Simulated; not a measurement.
`Cc1cc(C)cc(C)c1` and `Cc1cc(C)cc(O)c1` differ in one atom or group.

PBE0-D4/def2-TZVP geometries, multiplicity 1. Each molecule was computed in one conformer, which needn't be the lowest.

```
                                          property  `Cc1cc(C)cc(C)c1`
             LUMO energy (ωB97M-V/def2-TZVPP) / eV               1.97
             HOMO energy (ωB97M-V/def2-TZVPP) / eV              -8.77
                LUMO energy (PBE0/def2-TZVPP) / eV               0.03
size of the dipole moment (ωB97M-V/def2-TZVPP) / D               0.04
    size of the dipole moment (PBE/def2-TZVPP) / D               0.04
                 LUMO energy (PBE/def2-TZVPP) / eV              -0.87
```

(1) What does the change do to each property? (An estimate is asked.)

Results:

(1) Computed: 
```json
{"property": "LUMO energy (ωB97M-V/def2-TZVPP) / eV", "`Cc1cc(C)cc(O)c1`": "1.86", "shift": "-0.11"}
{"property": "HOMO energy (ωB97M-V/def2-TZVPP) / eV", "`Cc1cc(C)cc(O)c1`": "-8.40", "shift": "0.37"}
{"property": "LUMO energy (PBE0/def2-TZVPP) / eV", "`Cc1cc(C)cc(O)c1`": "-0.09", "shift": "-0.12"}
{"property": "size of the dipole moment (ωB97M-V/def2-TZVPP) / D", "`Cc1cc(C)cc(O)c1`": "1.33", "shift": "1.29"}
{"property": "size of the dipole moment (PBE/def2-TZVPP) / D", "`Cc1cc(C)cc(O)c1`": "1.25", "shift": "1.21"}
{"property": "LUMO energy (PBE/def2-TZVPP) / eV", "`Cc1cc(C)cc(O)c1`": "-0.97", "shift": "-0.10"}
```

With PBE0 the HOMO rises by 0.37 eV and the LUMO falls by 0.12 eV, so the gap narrows by about 0.49 eV. PBE moves the HOMO by 0.44 eV and ωB97M-V by 0.37 eV.

Positive LUMOs are unbound, so they and the gaps depend on the basis.

Wall-clock times of runs on species here (19 to 21 atoms): PBE0-D4/def2-TZVPP single point (2 runs), 2.7 to 3.5 s each; B97M-V/def2-TZVPP single point (2 runs), 3.7 to 5.5 s each; wB97M-V/def2-TZVPP single point (2 runs), 5.5 to 7.5 s each; PBE0-D4/def2-TZVP relaxation (2 runs), 11 to 97 s each. They ran on one NVIDIA H100 GPU, with 2 threads of AMD EPYC 7R13. The hosts and some GPUs were shared with other jobs. The program was a development build.
